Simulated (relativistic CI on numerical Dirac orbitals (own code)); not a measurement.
# Energy levels of Sg88+

Method of calculation: Dirac-Coulomb-Breit CI, KLI orbitals optimised for each configuration, QED by a radiative potential, unscaled Slater integrals (own radial code, finite nucleus).

Configuration list (outside the closed core [Ne]): 3s²3p⁶, 3s²3p⁵3d, 3s3p⁶3d, 3s²3p⁵4s, 3s²3p⁵4p, 3s²3p⁵4d, 3s²3p⁵4f, 3s3p⁶4s, 3p⁶3d², 3p⁵3d³, 3p⁵3d²4s, 3p⁵3d²4p, 3p⁵3d²4d, 3p⁵3d²4f, 3p⁶3d4s, 3p⁵3d4s², 3p⁵3d4s4p, 3p⁵3d4s4d, 3p⁵3d4s4f. Double excitations out of closed p, d and f shells are left out; levels of such configurations are missing from the list, as are those of other unlisted configurations, and high levels can miss mixing partners.

```csv
No.,Configuration,Term,J,E (eV),%,Next component (%),Lifetime (s),jj configuration (%)
1,3s²3p⁶,¹S,0,0.00,100,,,closed (100)
2,3s²3p⁵3d,³P°,0,382.61,100,,,3p3/2^3 3d3/2 (100)
3,3s²3p⁵3d,³P°,1,402.71,59,37 ³D°,2.69e-11,3p3/2^3 3d3/2 (99)
4,3s²3p⁵3d,³F°,3,404.02,54,39 ¹F°,1.30e-01,3p3/2^3 3d3/2 (100)
5,3s²3p⁵3d,³D°,2,412.01,53,19 ¹D°,1.65e-04,3p3/2^3 3d3/2 (100)
6,3s²3p⁵3d,³F°,4,803.90,100,,2.82e-09,3p3/2^3 3d5/2 (100)
7,3s²3p⁵3d,¹D°,2,813.81,47,42 ³P°,2.60e-09,3p3/2^3 3d5/2 (100)
8,3s²3p⁵3d,³D°,3,830.82,71,27 ¹F°,2.46e-09,3p3/2^3 3d5/2 (100)
9,3s²3p⁵3d,¹P°,1,877.30,60,26 ³P°,1.59e-13,3p3/2^3 3d5/2 (99)
10,3s²3p⁵3d,³F°,2,2538.72,74,20 ¹D°,1.08e-11,3p1/2 3p3/2^4 3d3/2 (100)
11,3s²3p⁵3d,³D°,1,2600.71,48,36 ¹P°,1.11e-14,3p1/2 3p3/2^4 3d3/2 (100)
12,3s3p⁶3d,³D,1,2936.50,100,,6.62e-15,3s 3d3/2 (100)
13,3s3p⁶3d,³D,2,2948.87,64,36 ¹D,6.52e-15,3s 3d3/2 (100)
14,3s²3p⁵3d,³P°,2,2954.52,47,36 ³D°,1.07e-11,3p1/2 3p3/2^4 3d5/2 (100)
15,3s²3p⁵3d,³F°,3,2962.04,44,34 ¹F°,1.07e-11,3p1/2 3p3/2^4 3d5/2 (100)
16,3s3p⁶3d,³D,3,3347.26,100,,6.57e-15,3s 3d5/2 (100)
17,3s3p⁶3d,¹D,2,3371.45,64,36 ³D,6.61e-15,3s 3d5/2 (100)
18,3s²3p⁵4s,³P°,2,5189.50,100,,1.43e-12,3p3/2^3 4s (100)
19,3s²3p⁵4s,¹P°,1,5196.35,66,34 ³P°,4.62e-15,3p3/2^3 4s (100)
20,3s²3p⁵4p,³P,1,5341.05,50,30 ³S,8.08e-15,3p3/2^3 4p1/2 (100)
21,3s²3p⁵4p,³D,2,5343.17,50,33 ¹D,8.08e-15,3p3/2^3 4p1/2 (100)
22,3p⁶3d²,³F,2,5899.40,69,27 ¹D,,3d3/2^2 (100)
23,3p⁶3d²,³P,0,5941.56,63,37 ¹S,,3d3/2^2 (100)
24,3s²3p⁵4p,¹P,1,6176.86,56,37 ³S,1.41e-14,3p3/2^3 4p3/2 (100)
25,3s²3p⁵4p,³D,3,6176.96,100,,1.41e-14,3p3/2^3 4p3/2 (100)
26,3s²3p⁵4p,³P,2,6186.85,67,33 ¹D,1.37e-14,3p3/2^3 4p3/2 (100)
27,3s²3p⁵4p,¹S,0,6221.68,65,35 ³P,1.52e-14,3p3/2^3 4p3/2 (100)
28,3p⁵3d³,³D°,2,6288.60,28,16 ³F°,,3p3/2^3 3d3/2^3 (100)
29,3p⁵3d³,³P°,1,6301.18,25,23 ³D°,,3p3/2^3 3d3/2^3 (99)
30,3p⁵3d³,³F°,3,6303.56,26,19 ³G°,,3p3/2^3 3d3/2^3 (100)
31,3p⁶3d²,³F,3,6304.45,100,,,3d3/2 3d5/2 (100)
32,3p⁵3d³,³P°,0,6304.64,53,39 ⁵D°,,3p3/2^3 3d3/2^3 (100)
33,3p⁶3d²,³P,2,6321.75,50,26 ¹D,,3d3/2 3d5/2 (100)
34,3p⁶3d²,¹G,4,6325.88,77,23 ³F,,3d3/2 3d5/2 (100)
35,3p⁶3d²,³P,1,6331.97,100,,,3d3/2 3d5/2 (100)
36,3s²3p⁵4d,³P°,0,6354.16,100,,5.84e-14,3p3/2^3 4d3/2 (100)
37,3s²3p⁵4d,³P°,1,6361.81,57,38 ³D°,8.78e-15,3p3/2^3 4d3/2 (100)
38,3s²3p⁵4d,³F°,3,6361.93,53,40 ¹F°,5.84e-14,3p3/2^3 4d3/2 (100)
39,3s²3p⁵4d,³D°,2,6368.51,54,19 ¹D°,5.75e-14,3p3/2^3 4d3/2 (100)
40,3s²3p⁵4d,³F°,4,6525.29,100,,6.20e-13,3p3/2^3 4d5/2 (100)
41,3s²3p⁵4d,¹D°,2,6529.86,47,42 ³P°,6.01e-13,3p3/2^3 4d5/2 (100)
42,3s²3p⁵4d,¹P°,1,6530.33,61,27 ³P°,9.98e-16,3p3/2^3 4d5/2 (100)
43,3s²3p⁵4d,³D°,3,6535.49,71,26 ¹F°,6.05e-13,3p3/2^3 4d5/2 (100)
44,3s²3p⁵4f,³D,1,6662.90,100,,9.08e-16,3p3/2^3 4f5/2 (100)
45,3s²3p⁵4f,³G,4,6672.41,54,42 ¹G,9.34e-16,3p3/2^3 4f5/2 (100)
```

Energies count from the lowest computed level; ° marks odd parity; lifetimes are radiative, by E1, M1, E2, M2, E3 decay to levels of this space only; some are left blank where a channel outside the calculation adds to the decay or the decay crosses a small, uncertain gap. Filled j subshells are mostly left out of the jj labels.

The mean weight of the leading LS term, summed over parents, in these 45 levels is 67 %, and that of the leading jj configuration (from the same eigenvectors) 100 %, so jj coupling describes them better and the LS labels are nominal.

At this charge energies of transitions that change n are usually good to better than 1 %, and those within a shell (Δn = 0) to a few per cent.

LS names give the leading component of a level, which can be under half, so a name can repeat, a term be missing and a line seem to break the LS rules.

Timing: the calculation behind this needed 1.1 s on one thread of Intel Xeon 6975P-C (Granite Rapids). The host was shared, so the time is rough.
